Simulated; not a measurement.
Input (r2SCAN/def2-TZVPD):

Input:
```yaml
crystal:
  periodic: [false, false, false]
  atoms:
    - {symbol: Zn, position_ang: [-0.11419047, 0.63406690, 0.80276160]}
    - {symbol: I, position_ang: [-0.16328001, 1.65911186, -1.70722325]}
    - {symbol: I, position_ang: [0.22791613, -2.01801765, 1.25282989]}
basis:
  gaussian:
    orbitals: def2-TZVPD
hamiltonian:
  xc: {name: r2SCAN}
total_charge: -1
magnetization: {spin_polarized: true, initial_magnetization: 1}
output: {forces: true}
```

Output:

```
WARN dft: RAYON_NUM_THREADS=1 ignored (pool sized by the plan → 1); use --threads N
Functional definition: r2SCAN
integrals: 0.11 GiB planned
1292 factors; their error is unknown
mean field: 0.84 GiB planned
mean field evaluation 1: about -64631.0757 eV, gradient 2.8e1 eV
mean field evaluation 2: about -64626.3442 eV, gradient 6.4e1 eV
mean field evaluation 4: about -64632.6295 eV, gradient 1.7e0 eV
mean field evaluation 8: about -64632.5894 eV, gradient 1.1e-1 eV
mean field evaluation 16: about -64632.5895 eV, gradient 3.5e-5 eV
mean field -64632.58946101 eV, -2375.2038531495 hartree, gradient 3.5e-5 eV, S^2 0.755234; 0 other end points of the search recorded, 0 dependent functions left out
the calculation of the forces begins
reference -64632.58950260 eV, -2375.2038546781 hartree; 41, 40 occupied and 128, 129 virtual orbitals, 1292 factors
Total energy: -64632.58950260 eV, -2375.2038546781 hartree
Atom 0 at    -0.114190     0.634067     0.802762 Å, force     0.025584    -0.142059    -0.179854 eV/Å
Atom 1 at    -0.163280     1.659112    -1.707223 Å, force     0.006633    -0.111555     0.236906 eV/Å
Atom 2 at     0.227916    -2.018018     1.252830 Å, force    -0.032216     0.253614    -0.057051 eV/Å
Dipole moment:    -0.008102     0.044988     0.056957 e Å
```
